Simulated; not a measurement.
All-electron atom: Hs I in [Rn] 5f14 6d6 7s2.

All-electron calculation, non-relativistic Kohn-Sham, r2SCAN, spin-polarised, spherical densities, point nucleus; open shells are filled with parallel spins first (spin-orbit coupling, left out, can overturn this in heavy ions); meta-GGA in the generalised Kohn-Sham scheme; relativity is left out, which matters for an element this heavy. Program: a radial shooting solver on a logarithmic mesh with Libxc functionals.

Energy parts (hartree):
total: -37559.7862
kinetic: 37553.4053
electron-nucleus: -89075.4971
Hartree: 14529.4377
exchange-correlation: -567.1321

Orbitals (lengths in bohr, moments of r in powers of bohr; r(max) is where P^2 peaks):
1s down: occ. 1; eigenvalue (hartree) -5154.812; <1/r> 107.4; r(max) 0.009293; <r^4> 1.718e-07
1s up: occ. 1; eigenvalue (hartree) -5154.811; <1/r> 107.4; r(max) 0.009293; <r^4> 1.718e-07
2s up: occ. 1; eigenvalue (hartree) -925.1291; <1/r> 25.66; r(max) 0.05004; <r^4> 0.00002619
2s down: occ. 1; eigenvalue (hartree) -925.1209; <1/r> 25.66; r(max) 0.05004; <r^4> 0.00002619
2p up: occ. 3; eigenvalue (hartree) -899.5539; <1/r> 25.70; r(max) 0.03867; <r^4> 0.00001609
2p down: occ. 3; eigenvalue (hartree) -899.5479; <1/r> 25.70; r(max) 0.03867; <r^4> 0.00001609
3s up: occ. 1; eigenvalue (hartree) -246.4478; <1/r> 10.26; r(max) 0.1339; <r^4> 0.0008011
3s down: occ. 1; eigenvalue (hartree) -246.4462; <1/r> 10.26; r(max) 0.1339; <r^4> 0.0008011
3p up: occ. 3; eigenvalue (hartree) -233.5171; <1/r> 10.22; r(max) 0.1250; <r^4> 0.0006842
3p down: occ. 3; eigenvalue (hartree) -233.5156; <1/r> 10.22; r(max) 0.1250; <r^4> 0.0006842
3d up: occ. 5; eigenvalue (hartree) -209.3712; <1/r> 10.19; r(max) 0.09692; <r^4> 0.0004227
3d down: occ. 5; eigenvalue (hartree) -209.3671; <1/r> 10.19; r(max) 0.09692; <r^4> 0.0004227
4s up: occ. 1; eigenvalue (hartree) -68.10399; <1/r> 4.807; r(max) 0.2858; <r^4> 0.01371
4s down: occ. 1; eigenvalue (hartree) -68.10213; <1/r> 4.807; r(max) 0.2858; <r^4> 0.01371
4p up: occ. 3; eigenvalue (hartree) -61.77477; <1/r> 4.734; r(max) 0.2814; <r^4> 0.01366
4p down: occ. 3; eigenvalue (hartree) -61.77205; <1/r> 4.734; r(max) 0.2814; <r^4> 0.01365
4d up: occ. 5; eigenvalue (hartree) -49.90485; <1/r> 4.601; r(max) 0.2675; <r^4> 0.01310
4d down: occ. 5; eigenvalue (hartree) -49.90020; <1/r> 4.601; r(max) 0.2675; <r^4> 0.01310
4f up: occ. 7; eigenvalue (hartree) -33.25860; <1/r> 4.412; r(max) 0.2207; <r^4> 0.01089
4f down: occ. 7; eigenvalue (hartree) -33.25378; <1/r> 4.412; r(max) 0.2207; <r^4> 0.01089
5s up: occ. 1; eigenvalue (hartree) -16.06108; <1/r> 2.333; r(max) 0.5647; <r^4> 0.2044
5s down: occ. 1; eigenvalue (hartree) -16.05189; <1/r> 2.332; r(max) 0.5648; <r^4> 0.2045
5p up: occ. 3; eigenvalue (hartree) -13.33492; <1/r> 2.249; r(max) 0.5747; <r^4> 0.2330
5p down: occ. 3; eigenvalue (hartree) -13.32611; <1/r> 2.248; r(max) 0.5748; <r^4> 0.2330
5d up: occ. 5; eigenvalue (hartree) -8.41500; <1/r> 2.067; r(max) 0.5967; <r^4> 0.3203
5d down: occ. 5; eigenvalue (hartree) -8.40584; <1/r> 2.066; r(max) 0.5968; <r^4> 0.3194
6s up: occ. 1; eigenvalue (hartree) -2.44532; <1/r> 1.012; r(max) 1.172; <r^4> 4.769
6s down: occ. 1; eigenvalue (hartree) -2.36416; <1/r> 1.024; r(max) 1.165; <r^4> 4.569
5f up: occ. 7; eigenvalue (hartree) -2.26482; <1/r> 1.697; r(max) 0.6482; <r^4> 0.8016
5f down: occ. 7; eigenvalue (hartree) -2.24827; <1/r> 1.702; r(max) 0.6481; <r^4> 0.7762
6p up: occ. 3; eigenvalue (hartree) -1.60934; <1/r> 0.9144; r(max) 1.257; <r^4> 7.269
6p down: occ. 3; eigenvalue (hartree) -1.51431; <1/r> 0.9271; r(max) 1.248; <r^4> 6.981
6d up: occ. 5; eigenvalue (hartree) -0.35978; <1/r> 0.6684; r(max) 1.551; <r^4> 32.46
6d down: occ. 1; eigenvalue (hartree) -0.25098; <1/r> 0.6585; r(max) 1.533; <r^4> 43.64
7s up: occ. 1; eigenvalue (hartree) -0.18684; <1/r> 0.3567; r(max) 2.987; <r^4> 301.6
7s down: occ. 1; eigenvalue (hartree) -0.15671; <1/r> 0.3179; r(max) 3.228; <r^4> 456.8

The highest occupied level is 7s down at -4.264 eV. For comparison, the ionisation energy in NIST's Atomic Spectra Database is 7.6 eV (semi-empirical). In exact Kohn-Sham theory the highest level is minus the ionisation energy, but local and semilocal functionals leave it too shallow, through self-interaction and a potential that decays too fast; potentials with the right tail come closer. Spin moment in Bohr magnetons: 4. The density falls to 0.001 e/bohr^3 at r = 5.00 bohr. Summed over all electrons, <r^2> = 94.30 bohr^2, which gives a Langevin (diamagnetic) susceptibility term of -74.7 x 10^-6 cm^3/mol. The spin density at the nucleus is 1.256 e/bohr^3 (1s 0.028, 2s -0.261, 3s -0.319, 4s 0.211, 5s 1.063, 6s -5.524, 7s 6.058).

Time and hardware: the run behind this took 0.3 s of wall time on one thread (processor not recorded).
